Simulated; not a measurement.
The numbers below are computed, except where a source is named.
All-electron atom: Ac LXIII in [Ar] 3d9. Level of theory: scalar-relativistic Kohn-Sham, LDA (Slater exchange, VWN5 correlation), spin-polarised, spherical densities, finite nucleus; open shells are filled with parallel spins first (spin-orbit coupling, left out, can overturn this in heavy ions); Fermi nuclear charge, rms radius 5.6697 fm (a radial shooting solver on a logarithmic mesh with Libxc functionals).

Normalised radial functions P(r) = r R(r), r in bohr:

```
   r/bohr * 2p down, o 3p up, + 3d down (the largest magnitude, 4.11, reaches the edge; | marks zero, & curves that meet)
0.0009653                             &
  0.00108                             &
 0.001198                             &
  0.00134                             &
 0.001487                             &
 0.001663                             &*
 0.001845                             &*
 0.002064                             &*
  0.00229                             &*
 0.002562                             +&
 0.002842                             +&
 0.003179                             +&
 0.003528                             +o*
 0.003946                             +o*
 0.004378                             +o*
 0.004897                             + o*
 0.005434                             + o*
 0.006078                             + o *
 0.006744                             + o  *
 0.007543                             +  o *
  0.00837                             +  o  *
 0.009362                             +   o  *
  0.01039                             +   o   *
  0.01162                             +    o    *
  0.01289                             +     o    *
  0.01442                             |+     o     *
    0.016                             |+     o      *
   0.0179                             |+      o       *
  0.01986                             |+       o        *
  0.02221                             | +       o         *
  0.02465                             | +       o           *
  0.02757                             |  +       o           *
  0.03059                             |   +      o             *
  0.03421                             |    +     o              *
  0.03796                             |    +     o               *
  0.04246                             |      +  o                *
  0.04712                             |       &                  *
   0.0527                             |     o   +               *
  0.05848                             |   o      +             *
  0.06541                             |o           +         *
  0.07258                          o  |             +     *
  0.08118                       o     |               +*
  0.09007                   o         |              * +
   0.1007                o            |          *      +
   0.1118             o               |        *        +
    0.125           o                 |     *           +
   0.1387           o                 |   *            +
   0.1552           o                 |  *            +
   0.1722            o                | *           +
   0.1926              o              |*          +
   0.2137                 o           *         +
    0.239                    o        *       +
   0.2652                      o      *     +
   0.2967                         o   *   +
   0.3292                          o  * +
   0.3682                            o*+
   0.4086                            o*+
    0.457                             &
   0.5071                             &
```

2p down: eigenvalue -20513 eV, 0 radial nodes, <r> = 0.0554 bohr, 90 % of the charge inside 0.0905 bohr. 3p up: eigenvalue -7690.2 eV, 1 radial node at r = 0.0669 bohr, <r> = 0.154 bohr, 90 % of the charge inside 0.229 bohr. 3d down: eigenvalue -6920.7 eV, 0 radial nodes, <r> = 0.138 bohr, 90 % of the charge inside 0.213 bohr.

Cost: the calculation behind this took 0.11 s (wall time) on one thread (processor not recorded).
